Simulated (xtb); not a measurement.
xtb input (GFN1-xTB):

```bash
xtb mol.xyz --gfn 1 --sp --chrg 0 --uhf 1
```
mol.xyz:
```
14

C      1.69471601     0.81198954    -0.43990892
C      0.58048041    -0.12822384    -0.16416608
C     -0.79685727     0.49508857    -0.40654228
C     -1.94293748    -0.49222832    -0.22290039
O      0.69004681    -0.67964210     1.15882672
H      1.54617240     1.70562340    -1.03044006
H      2.69650168     0.55702999    -0.12173048
H      0.67368703    -1.01254635    -0.81147487
H     -0.91649333     1.34557838     0.27367843
H     -0.81108576     0.90583910    -1.42089154
H     -1.92736042    -0.92071019     0.77917095
H     -2.90831367    -0.00657581    -0.37398185
H     -1.86742197    -1.31558855    -0.93730658
H      0.78152974     0.05873119     1.77346839
```

End of the output:

```
         :::::::::::::::::::::::::::::::::::::::::::::::::::::
         ::                     SUMMARY                     ::
         :::::::::::::::::::::::::::::::::::::::::::::::::::::
         :: total energy             -17.930835942548 Eh    ::
         :: gradient norm              0.021863076330 Eh/a0 ::
         :: HOMO-LUMO gap              6.298528805027 eV    ::
         ::.................................................::
         :: SCC energy               -18.124941323871 Eh    ::
         :: -> electrostatic           0.045449933444 Eh    ::
         :: repulsion energy           0.198410417846 Eh    ::
         :: dispersion energy         -0.004305036523 Eh    ::
         :: halogen bond corr.         0.000000000000 Eh    ::
         :: add. restraining           0.000000000000 Eh    ::
         :: total charge              -0.000000000000 e     ::
         :::::::::::::::::::::::::::::::::::::::::::::::::::::

           -------------------------------------------------
          |                Property Printout                |
           -------------------------------------------------

    * Orbital Energies and Occupations

         #    Occupation            Energy/Eh            Energy/eV
      -------------------------------------------------------------
         1        2.0000           -0.7696939             -20.9444
       ...           ...                  ...                  ...
         4        2.0000           -0.6300397             -17.1443
         5        2.0000           -0.6137257             -16.7003
         6        2.0000           -0.5795988             -15.7717
         7        2.0000           -0.5723662             -15.5749
         8        2.0000           -0.5614953             -15.2791
         9        2.0000           -0.5349101             -14.5556
        10        2.0000           -0.5315363             -14.4638
        11        2.0000           -0.5068303             -13.7916
        12        2.0000           -0.5008027             -13.6275
        13        2.0000           -0.4832499             -13.1499
        14        2.0000           -0.4765052             -12.9664
        15        2.0000           -0.4571902             -12.4408
        16        1.0000           -0.3587095              -9.7610 (HOMO)
        17                         -0.1272428              -3.4625 (LUMO)
        18                         -0.1156729              -3.1476
Note: The following floating-point exceptions are signalling: IEEE_DENORMAL
normal termination of xtb
        19                         -0.1085415              -2.9536
        20                         -0.1030671              -2.8046
        21                         -0.0887562              -2.4152
        22                         -0.0616459              -1.6775
        23                         -0.0600573              -1.6342
        24                         -0.0476001              -1.2953
        25                         -0.0425280              -1.1572
        26                          0.0650671               1.7706
        27                          0.0760133               2.0684
       ...                                ...                  ...
        38                          0.4640823              12.6283
      -------------------------------------------------------------
                  HL-Gap            0.2314667 Eh            6.2985 eV
             Fermi-level           -0.3254630 Eh           -8.8563 eV

  Mulliken/CM5 charges         n(s)   n(p)   n(d)
     1C    -0.13070 -0.23325   1.083  3.047  0.000
     2C     0.22741  0.18186   1.015  2.757  0.000
     3C    -0.06017 -0.16816   1.035  3.025  0.000
     4C    -0.07882 -0.22897   1.004  3.074  0.000
     5O    -0.56635 -0.77736   1.702  4.864  0.000
     6H     0.03618  0.08906   0.964  0.000  0.000
     7H     0.04695  0.10110   0.953  0.000  0.000
     8H     0.04897  0.11644   0.951  0.000  0.000
     9H     0.02479  0.08163   0.975  0.000  0.000
    10H     0.02489  0.08039   0.975  0.000  0.000
    11H     0.03967  0.09404   0.960  0.000  0.000
    12H     0.02723  0.07840   0.973  0.000  0.000
    13H     0.02785  0.07972   0.972  0.000  0.000
    14H     0.33210  0.50512   0.668  0.000  0.000

Wiberg/Mayer (AO) data.
largest (>0.10) Wiberg bond orders for each atom

 ---------------------------------------------------------------------------
     #   Z sym  total        # sym  WBO       # sym  WBO       # sym  WBO
 ---------------------------------------------------------------------------
     1   6 C    3.186 --     2 C    1.075     6 H    0.987     7 H    0.984
     2   6 C    3.921 --     1 C    1.075     3 C    0.976     5 O    0.933
                             8 H    0.925
     3   6 C    3.997 --     4 C    1.019     9 H    0.979    10 H    0.978
                             2 C    0.976
     4   6 C    3.996 --     3 C    1.019    12 H    0.987    13 H    0.987
                            11 H    0.986
     5   8 O    1.923 --     2 C    0.933    14 H    0.884
     6   1 H    1.003 --     1 C    0.987
     7   1 H    1.005 --     1 C    0.984
     8   1 H    1.015 --     2 C    0.925
     9   1 H    1.009 --     3 C    0.979
    10   1 H    1.007 --     3 C    0.978
    11   1 H    1.009 --     4 C    0.986
    12   1 H    1.005 --     4 C    0.987
    13   1 H    1.004 --     4 C    0.987
    14   1 H    0.907 --     5 O    0.884
 ---------------------------------------------------------------------------

Topologies differ in total number of bonds
Writing topology from bond orders to xtbtopo.mol

 dipole moment from electron density (au)
     X       Y       Z
  -0.0797   0.8441  -0.1904  total (Debye):    2.209

           -------------------------------------------------
          | TOTAL ENERGY              -17.930835942548 Eh   |
          | GRADIENT NORM               0.021863076330 Eh/α |
          | HOMO-LUMO GAP               6.298528805027 eV   |
           -------------------------------------------------

------------------------------------------------------------------------
------------------------------------------------------------------------
 total:
 SCF:
```
